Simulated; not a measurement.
Reactions of C₂H₉AlOSi, SMILES `CO[CH2][AlH][SiH3]`.

Program: an electronic-structure code. Geometries: PBE0-D4/def2-TZVP. ΔE: electronic, gas phase. CBS: MP2 limit from def2 TZ/QZ plus the TZ coupled-cluster correction, frozen cores. This one scheme is used for every species. Functionals use def2-TZVPP. Elements past krypton have def2 core potentials. For Br, Ga, Sn outer-core shells are correlated without core-valence functions, which leaves a few kJ/mol of doubt a bond. Scalar relativity is left out up to krypton. Each species was taken in one conformer, which may not be the lowest. Close contacts that the SMILES don't draw, and that count in the energies: H···Al 1.82 Å in `[AlH2][SiH2][O][AlH][SiH3]`; H···Al 2.01 Å in `[AlH2][S][AlH][SiH3]`; Ga···O 2.22 Å in `CO[CH2][AlH][GaH2]`.

| reaction | r2SCAN-D4 (eV) |
| --- | --- |
| `CO[CH2][AlH][SiH3]` + `CSBO` → `CSBO[SiH3]` + `CO[CH2][AlH2]` | -0.78 |
| `CO[CH2][AlH][SiH3]` + HBr → `[SiH3][AlH][Br]` + `COC` | -2.00 |
| `CO[CH2][AlH][SiH3]` + H₂ → `[CH3][AlH][SiH3]` + CH₃OH | -1.21 |
| `CO[CH2][AlH][SiH3]` + `O[SiH2][AlH2]` → `[AlH2][SiH2][O][AlH][SiH3]` + `COC` | -2.64 |
| `CO[CH2][AlH][SiH3]` + H–F → `CO[CH2][AlH][F]` + SiH₄ | -1.94 |
| `CO[CH2][AlH][SiH3]` + `[AlH2][SH]` → `[AlH2][S][AlH][SiH3]` + `COC` | -1.66 |
| `CO[CH2][AlH][SiH3]` + H₂O → `CO[CH2][AlH][OH]` + SiH₄ | -1.42 |
| `CO[CH2][AlH][SiH3]` + `[GaH3]` → `CO[CH2][AlH][GaH2]` + SiH₄ | -0.47 |
| `CO[CH2][AlH][SiH3]` + `[NH2][Sn][OH]` → `[NH2][Sn][O][SiH3]` + `CO[CH2][AlH2]` | -1.00 |
| `CO[CH2][AlH][SiH3]` + PH₃ → `[SiH3][AlH][PH2]` + `COC` | -0.80 |

Problem. Give the CCSD(T)/CBS values in the same order. (Best estimate.)

Solution. The program gave: -0.89, -2.03, -1.28, -2.48, -1.92, -1.63, -1.41, -0.53, -1.11, -0.79 eV.

Largest T1 diagnostic: 0.017, for `[NH2][Sn][OH]`.

Wall-clock times of runs on species here (2 to 14 atoms): PBE0-D4/def2-TZVPP single point (25 runs), 0.05 to 8.5 s each on 2 to 4 threads, plus one NVIDIA H100 GPU for one of the runs; PBE0-D4/def2-TZVP vibrational analysis (23 runs), 0.15 s to 5 min each on 2 to 4 threads, plus one NVIDIA H100 GPU for one of the runs. They ran on various AMD EPYC, Arm Neoverse and Intel Xeon processors (where recorded). Some hosts and some GPUs were shared, and the program was a development build.
